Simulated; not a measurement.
Program: an electronic-structure code.

input.yaml

```yaml
accuracy: low
crystal:
  lattice:
    - [7.368063, 0.0, 0.0]
    - [0.0, 7.368063, 0.0]
    - [0.0, 0.0, 7.368063]
  atoms:
    - { symbol: Li, position: [1.17950419, 0.61096354, 0.07325953] }
    - { symbol: F, position: [0.97247511, 0.62150817, -0.06133715] }
    - { symbol: Li, position: [0.84704431, 0.40973276, 0.09212368] }
    - { symbol: F, position: [0.65512982, 0.65183567, 0.06705868] }
    - { symbol: Li, position: [0.22432336, 0.34853307, 0.40346898] }
    - { symbol: F, position: [0.1312852, 0.51465008, 0.26976739] }
    - { symbol: Li, position: [0.4933376, -0.29783381, 0.59040998] }
    - { symbol: F, position: [0.3057324, 0.09994518, 0.57055162] }
    - { symbol: S, position: [0.41242414, 0.22232102, 0.71606164] }
    - { symbol: O, position: [0.37909052, 0.39838579, 0.62863236] }
    - { symbol: O, position: [0.2977656, 0.1882557, 0.88796839] }
    - { symbol: S, position: [0.93962452, 0.72512969, 0.68737314] }
    - { symbol: O, position: [0.91279016, 0.91195147, 0.72433857] }
    - { symbol: O, position: [0.75660077, 0.64665389, 0.64678861] }
    - { symbol: S, position: [0.86220058, 0.21929332, 0.7145392] }
    - { symbol: O, position: [0.97878432, 0.30180593, 0.58045701] }
    - { symbol: O, position: [0.92124497, 0.21880782, 0.91488325] }
    - { symbol: S, position: [0.49143412, 0.82305967, 0.14610146] }
    - { symbol: O, position: [0.34852159, 0.76814921, 0.01673559] }
    - { symbol: O, position: [0.48482968, 0.74284254, 0.32197038] }
basis:
  ecutwfc: 420.0
kpoints:
  mp_grid: { grid: [1, 1, 1] }
hamiltonian:
  xc: pbesol
scf:
  occupations: { method: fermi_dirac, width: 0.05 }
  lower_state_search: "off"
  max_iter: 68
md:
  timestep: 1
  n_steps: 25
  ensemble: langevin
  temperature: 1000.0
  initial_velocities: maxwell_boltzmann
  seed: 405872
  friction: 0.005
```

Launched with:

```bash
$ dft run input.yaml --threads 1 --pin off --max-ram 3072MiB --backend cpu --events-out ev --progress --plain --runs-dir out
```

Question: Does this input run?

Answer: The program refused the input.

```
Error: YAML parse error: error: line 41 column 13: unknown variant `langevin`, expected one of nve, nve_milne, nvt_langevin, nvt_nose_hoover, npt_langevin
  --> <input>:41:13
   |
39 |   timestep: 1
40 |   n_steps: 25
41 |   ensemble: langevin
   |             ^ unknown variant `langevin`, expected one of nve, nve_milne, nvt_langevin, nvt_nose_hoover, npt_langevin
42 |   temperature: 1000.0
43 |   initial_velocities: maxwell_boltzmann
```

Time and hardware: the PBEsol dynamics run behind this (20 atoms in its input) lasted 0.03 s of wall time on one thread of Intel Xeon Platinum 8259CL (Skylake/Cascade Lake). The host was shared, so the time is rough. The program was a development build.
